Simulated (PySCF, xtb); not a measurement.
Ga2(mu-Cl)2(H)4 (Cl2Ga2H4), SMILES [Cl][GaH2].[Cl][GaH2] (of the two monomers; the molecule is their bridged dimer), neutral, multiplicity 1.

GFN2-xTB in xtb at its own geometry gives an orbital gap of 7.27 eV and a dipole moment of 0.00 D.

Coordinates come from a B3LYP-D3(BJ)/def2-SVP optimisation. The isomer is the one that the SMILES or the coordinates give; other isomers of the formula were not compared.

### Question
What does CAM-B3LYP/def2-TZVP run with PySCF give? (Estimate from the structure and the level; the computed values follow.)

### Answer
gap 9.71 eV (levels -9.82 and -0.11 eV), dipole 0.01 D.
